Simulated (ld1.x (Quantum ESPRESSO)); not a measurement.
**curium PAW: all-electron and pseudo phase curves**

| Quantity | Value |
| --- | --- |
| Element | curium |
| Generator | ld1.x (Quantum ESPRESSO) 7.5 |
| Type | PAW |
| Functional | LDA (PZ) |
| Relativity | fully relativistic |
| Frozen core | [Rn] |
| Valence charge | 10 |
| Reference configuration | 5f6.5 6d1.5 7s2 7p0 |
| Partial waves | 7s (bound): rcut 3.00, rcutus 3.45 bohr; 7s channel at 0.65 Ry: rcut 3.00, rcutus 3.45 bohr; 7p (bound, empty): rcut 3.85, rcutus 4.80 bohr; 7p channel at 4.15 Ry: rcut 3.85, rcutus 4.80 bohr; 6d (bound): rcut 2.45, rcutus 3.35 bohr; 6d channel at 1.7 Ry: rcut 2.45, rcutus 3.35 bohr; 5f (bound): rcut 1.55, rcutus 1.70 bohr; 5f channel at -0.2 Ry: rcut 1.55, rcutus 1.70 bohr |
| Local potential | all-electron potential smoothed inside 1.45 bohr (lloc = -1) |
| Core correction | a·sin(br)/r model core, default radius (ld1.x builds one for every PAW set, though the input has nlcc=.false.) |
| Augmentation charge | BESSEL, radius 1.15 bohr |

Open shells are filled in proportion to 2j + 1 (rel_dist='average').

The phase is arctan(r·u′/u) with u = r·R(r), unwrapped; energies in Ry, scanned from -3 to 5 Ry. A pole is an energy at which the radial function vanishes at the test radius. The pseudo phase is shifted by a multiple of π to meet the all-electron one at the reference energy, and phase errors are pseudo minus all-electron; the curves can meet again beyond the range given. Levels narrower than the energy grid can be missing from the lists of poles.

```tsv
channel	radius (bohr)	reference energy (Ry)	poles, all-electron	poles, pseudo	unbroken range about the reference energy with phases within 0.05 rad	phase error 1 Ry above the reference energy (rad)
s	5.23	-0.36	-0.20, 1.73, 4.74	-0.20, 1.73, 4.68	below 3.0	+0.000
p1/2	5.23	-0.13	0.21, 2.24	0.19, 2.03, 5.00	below 0.5	-0.466
d3/2	5.23	-0.22	-0.16, 1.30, 3.76	-0.16, 1.30, 3.26, 4.54	below 2.3	-0.004
d5/2	5.23	-0.18	-0.10, 1.38, 3.87	-0.10, 1.38, 3.19, 4.50	below 2.3	-0.004
f5/2	5.23	-0.69	1.07, 2.93	1.06, 2.86	below 1.7	-0.000
f7/2	5.23	-0.59	1.08, 2.96	1.08, 2.96	the whole range	+0.000
```

The ghost test of this file was not conclusive.

Phases in the f5/2 channel:

```json
{"E (Ry)": "-3.00", "all-electron": "1.464", "pseudo": "1.464"}
{"E (Ry)": "-2.76", "all-electron": "1.460", "pseudo": "1.460"}
{"E (Ry)": "-2.52", "all-electron": "1.455", "pseudo": "1.455"}
{"E (Ry)": "-2.28", "all-electron": "1.450", "pseudo": "1.450"}
{"E (Ry)": "-2.04", "all-electron": "1.443", "pseudo": "1.443"}
{"E (Ry)": "-1.80", "all-electron": "1.436", "pseudo": "1.436"}
{"E (Ry)": "-1.56", "all-electron": "1.427", "pseudo": "1.427"}
{"E (Ry)": "-1.32", "all-electron": "1.417", "pseudo": "1.417"}
{"E (Ry)": "-1.08", "all-electron": "1.403", "pseudo": "1.403"}
{"E (Ry)": "-0.84", "all-electron": "1.385", "pseudo": "1.385"}
{"E (Ry)": "-0.60", "all-electron": "1.364", "pseudo": "1.364"}
{"E (Ry)": "-0.36", "all-electron": "1.327", "pseudo": "1.327"}
{"E (Ry)": "-0.12", "all-electron": "1.264", "pseudo": "1.264"}
{"E (Ry)": "0.12", "all-electron": "1.129", "pseudo": "1.129"}
{"E (Ry)": "0.36", "all-electron": "0.605", "pseudo": "0.604"}
{"E (Ry)": "0.60", "all-electron": "-1.018", "pseudo": "-1.020"}
{"E (Ry)": "0.84", "all-electron": "-1.438", "pseudo": "-1.439"}
{"E (Ry)": "1.08", "all-electron": "-1.577", "pseudo": "-1.579"}
{"E (Ry)": "1.32", "all-electron": "-1.676", "pseudo": "-1.679"}
{"E (Ry)": "1.56", "all-electron": "-1.818", "pseudo": "-1.829"}
{"E (Ry)": "1.80", "all-electron": "-2.380", "pseudo": "-2.496"}
{"E (Ry)": "2.04", "all-electron": "-4.226", "pseudo": "-4.287"}
{"E (Ry)": "2.28", "all-electron": "-4.536", "pseudo": "-4.554"}
{"E (Ry)": "2.52", "all-electron": "-4.631", "pseudo": "-4.643"}
{"E (Ry)": "2.76", "all-electron": "-4.684", "pseudo": "-4.695"}
{"E (Ry)": "3.00", "all-electron": "-4.723", "pseudo": "-4.735"}
{"E (Ry)": "3.24", "all-electron": "-4.759", "pseudo": "-4.778"}
{"E (Ry)": "3.48", "all-electron": "-4.803", "pseudo": "-4.837"}
{"E (Ry)": "3.72", "all-electron": "-4.871", "pseudo": "-4.964"}
{"E (Ry)": "3.96", "all-electron": "-5.042", "pseudo": "-5.741"}
{"E (Ry)": "4.20", "all-electron": "-6.253", "pseudo": "-7.500"}
{"E (Ry)": "4.44", "all-electron": "-7.527", "pseudo": "-7.707"}
{"E (Ry)": "4.68", "all-electron": "-7.701", "pseudo": "-7.776"}
{"E (Ry)": "4.92", "all-electron": "-7.766", "pseudo": "-7.815"}
```

Time and hardware: the run behind this needed 4.1 s of wall time on one thread (processor not recorded).
